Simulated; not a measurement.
The structure below was handed to an optimiser as a first guess. FH5O2Si2 (intended: SMILES O[SiH2][Si@H](O)F), every atom displaced at random, sigma 0.30 A.

```xyz
10

O     -2.3265     0.2970     0.6032
Si    -1.0179     0.0141    -0.4475
Si     1.7451     0.0712     0.3965
O      1.9061    -0.1279    -0.7922
F      1.1528    -1.3782     1.3310
H     -1.2652     1.9025     1.4395
H     -1.3916     0.9761    -1.3760
H     -1.3165    -1.4143    -0.8859
H      1.1624     0.7523     0.9630
H      1.3513    -1.0928    -1.2315
```
Charge 0, spin multiplicity 1.

Problem. Describe the outcome of relaxing it with PBE0/def2-TZVP, restricted.

Solution. After 29 energy evaluations the energy has fallen by 2028.3 kJ/mol and the intended bonds are there. Against the start: Newly counted as bonds: O1–H6 (2.10 → 0.96 Å), Si2–Si3 (2.89 → 2.36 Å), O4–H10 (1.20 → 0.96 Å). The end point (C1): minimum.

Final geometry:
```xyz
10

O     -2.1791     0.3249     0.8858
Si    -1.1066     0.1533    -0.3582
Si     1.1473    -0.0201     0.3194
O      2.0914    -0.5733    -0.9002
F      1.2148    -1.0157     1.5751
H     -2.0539     1.0504     1.4982
H     -1.2048     1.2832    -1.3290
H     -1.5047    -1.0951    -1.0606
H      1.7820     1.2496     0.7465
H      1.8135    -1.3571    -1.3769
```

Bonds are judged by distance (1.2 times the sum of covalent radii, 1.32 for bridging hydrogen, 1.5 where pieces are held stiffly; atoms across a flat four-ring of two O, N, S or halogen bridges, and doubly bridged s-block atoms, are not joined).
